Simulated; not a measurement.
GaEt3 (C6H15Ga). Total charge 0; singlet. Geometry PBE-D4/def2-SVP, basis def2-TZVP.

```xyz
22

C    -1.279   -0.390    0.924
C    -1.161    0.313    2.285
C     2.077    0.003    0.259
C     2.400   -1.146    1.226
C    -0.241    0.611   -2.252
C    -1.726    0.640   -2.631
Ga    0.178    0.070   -0.373
H    -1.238   -1.495    1.063
H    -2.266   -0.185    0.457
H    -1.954   -0.005    2.997
H    -0.187    0.108    2.778
H    -1.243    1.417    2.192
H     2.270    0.984    0.753
H     2.754   -0.016   -0.622
H     3.448   -1.110    1.594
H     1.743   -1.132    2.121
H     2.264   -2.140    0.750
H     0.329   -0.074   -2.921
H     0.231    1.608   -2.412
H    -1.893    0.954   -3.684
H    -2.202   -0.356   -2.513
H    -2.303    1.341   -1.990
```

```
run  HOMO (eV)  LUMO (eV)
  A      -5.86      -1.22
  B      -5.63      -1.48
  C      -6.81      -0.67
  D      -9.46       1.43
  E      -6.61      -0.96
```

LC-ωPBE has ω = 0.4 bohr⁻¹. B3LYP takes the VWN-RPA correlation. Another isomer (singlet) lies 0.38 eV lower at PBE0-D4/def2-TZVP; other spin states weren't run for this one.

Problem. The runs used B3LYP, LC-ωPBE, PBE, PBE0, r2SCAN. Estimate which is which.

Solution. A r2SCAN (0 % exact exchange); B PBE (0 % exact exchange); C PBE0 (25 % exact exchange); D LC-ωPBE (range-separated); E B3LYP (20 % exact exchange). Exact exchange lowers occupied and raises empty levels; among semilocal functionals meta-GGAs tend to open the gap a little, and such runs are hard to tell apart. The gap grows from 4.15 eV (PBE) to 10.90 eV (LC-ωPBE).

Time and hardware: 5 timed runs behind this (inputs of 22 atoms) needed 5.5 to 9 s of wall time each (median 8.5 s), on 4 threads of Arm Neoverse V2. Of these: PBE-D4/def2-TZVP single point, 5.5 s; LC-wPBE/def2-TZVP single point, 6.5 s; PBE0-D4/def2-TZVP single point, 9 s. Launch command: `dft run in.yaml --threads 4 --pin off --events-out ev --progress --plain --max-ram 4787MiB`. This isn't a like-for-like benchmark. The hosts were shared, and the program was a development build.
